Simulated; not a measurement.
Spin polarisation of the 4f11 shell in the erbium ion Er3+. Start: [Xe] 4f(up 5.5, down 5.5); electrons of 4f are moved from spin down to spin up, other shells keep equal spins. Method: scalar-relativistic Kohn-Sham, PBEsol, spin-polarised, spherical densities, point nucleus; computed with a radial shooting solver on a logarithmic mesh with Libxc functionals. Estimate the energy gained and the exchange splitting at a moment of 3 Bohr magnetons.

Answer. At moment 3 the spin-polarisation energy is -1.802 eV and the 4f exchange splitting 2.401 eV, that is 0.800 eV per Bohr magneton; E = -I m^2/4 would give I = 0.801 eV.

Cost: of two timed runs behind this, the shorter took 0.26 s of wall time and the longer 0.27 s, on one thread (processor not recorded).
